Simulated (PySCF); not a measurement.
Delta-SCF ions had no search for a lower state. Excitations are Tamm–Dancoff values on a coarser integration grid. The basis has no diffuse functions, so Rydberg states are missing or too high.

Cartesian coordinates (Å):
SMILES: c1c2C(C)(C=Cc2ccc1)C
```xyz
23

C     -1.7458    -0.4144    -1.4716
C     -1.2009     0.1026    -0.1336
C     -1.7657     1.4958     0.1739
C     -1.5109    -0.8666     0.9877
C     -0.3893    -1.3452     1.5568
C      0.7775    -0.7619     0.8938
C      2.1440    -0.9343     1.1105
C      3.0438    -0.2320     0.3061
C      2.5852     0.6260    -0.6955
C      1.2133     0.7990    -0.9128
C      0.3153     0.1037    -0.1166
H     -2.8447    -0.4846    -1.4437
H     -1.3401    -1.4104    -1.7025
H     -1.4713     0.2673    -2.2916
H     -1.3744     1.8763     1.1288
H     -1.4915     2.2091    -0.6189
H     -2.8650     1.4654     0.2361
H     -2.5353    -1.1203     1.2698
H     -0.3364    -2.0565     2.3832
H      2.5054    -1.6054     1.8939
H      4.1187    -0.3542     0.4610
H      3.3044     1.1672    -1.3151
H      0.8636     1.4732    -1.6998
```
Charge 0, spin multiplicity 1.

Question: Give the vertical ionisation energy (Delta-SCF), S1 excitation (TDA) and total energy at the level ωB97X-D3(BJ)/def2-TZVP // PBE0-D3(BJ)/def2-SVP in PySCF.

Answer: 
vertical ionisation energy (Delta-SCF): 8.01 eV
S1 excitation (TDA): 5.18 eV
total energy: -426.7625 Ha
